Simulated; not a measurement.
Es II, 98 electrons, occupied as [Rn] 5f11 7s1. All-electron calculation, scalar-relativistic Kohn-Sham, PBE, spin-polarised, spherical densities, point nucleus; open shells are filled with parallel spins first (spin-orbit coupling, left out, can overturn this in heavy ions); hard spherical wall at 7 bohr. Program: a radial shooting solver on a logarithmic mesh with Libxc functionals.

Normalised radial functions P(r) = r R(r), r in bohr:

r	6s up	6p down	7s up
0.001081	0.0912	0.0032	0.0304
0.001258	0.0989	0.0041	0.0329
0.001453	0.1064	0.0052	0.0354
0.001692	0.1143	0.0065	0.0380
0.001969	0.1221	0.0083	0.0406
0.002293	0.1295	0.0105	0.0431
0.002669	0.1362	0.0132	0.0453
0.003107	0.1417	0.0166	0.0471
0.003617	0.1454	0.0209	0.0484
0.004211	0.1469	0.0262	0.0489
0.004902	0.1452	0.0326	0.0483
0.005707	0.1397	0.0405	0.0465
0.006644	0.1293	0.0500	0.0430
0.007734	0.1132	0.0613	0.0377
0.008932	0.0919	0.0736	0.0306
0.0104	0.0627	0.0884	0.0209
0.01211	0.0265	0.1048	0.0088
0.01409	-0.0161	0.1221	-0.0054
0.01641	-0.0633	0.1394	-0.0211
0.0191	-0.1122	0.1549	-0.0373
0.02224	-0.1580	0.1666	-0.0526
0.02588	-0.1945	0.1714	-0.0647
0.03013	-0.2144	0.1659	-0.0713
0.03508	-0.2100	0.1465	-0.0698
0.04084	-0.1748	0.1104	-0.0581
0.04754	-0.1062	0.0564	-0.0352
0.05535	-0.0083	-0.0131	-0.0026
0.06392	0.1002	-0.0871	0.0335
0.07442	0.2099	-0.1621	0.0700
0.08663	0.2858	-0.2172	0.0951
0.1009	0.2976	-0.2335	0.0989
0.1174	0.2251	-0.1957	0.0744
0.1367	0.0707	-0.0998	0.0228
0.1591	-0.1318	0.0402	-0.0447
0.1852	-0.3190	0.1897	-0.1067
0.2157	-0.4149	0.2995	-0.1377
0.2511	-0.3615	0.3211	-0.1184
0.2923	-0.1508	0.2280	-0.0466
0.3402	0.1575	0.0333	0.0568
0.3961	0.4487	-0.2059	0.1521
0.4574	0.5935	-0.3960	0.1952
0.5325	0.5265	-0.4781	0.1638
0.62	0.2319	-0.3919	0.0555
0.7217	-0.2029	-0.1481	-0.0946
0.8402	-0.6399	0.1875	-0.2314
0.9782	-0.9526	0.5234	-0.3033
1.139	-1.0745	0.7787	-0.2808
1.326	-1.0121	0.9077	-0.1648
1.543	-0.8243	0.9051	0.0183
1.797	-0.5884	0.7978	0.2280
2.092	-0.3693	0.6303	0.4216
2.435	-0.2032	0.4488	0.5649
2.812	-0.1013	0.2956	0.6351
3.274	-0.0418	0.1710	0.6336
3.811	-0.0145	0.0874	0.5609
4.437	-0.0041	0.0386	0.4374
5.165	-0.0009	0.0144	0.2919
6.013	-0.0002	0.0042	0.1448
7	0.0000	0.0000	0.0000

6s up: eigenvalue -65.365 eV, 5 radial nodes at r = 0.0133, 0.0560, 0.144, 0.316, 0.674 bohr, <r> = 1.27 bohr, 90 % of the charge inside 1.81 bohr. 6p down: eigenvalue -30.299 eV, 4 radial nodes at r = 0.0539, 0.153, 0.348, 0.774 bohr, <r> = 1.63 bohr, 90 % of the charge inside 2.38 bohr. 7s up: eigenvalue -9.489 eV, 6 radial nodes at r = 0.0133, 0.0560, 0.144, 0.314, 0.657, 1.52 bohr, <r> = 3.32 bohr, 90 % of the charge inside 4.71 bohr.

Timing: the calculation behind this took 0.31 s of wall time on one thread (processor not recorded).
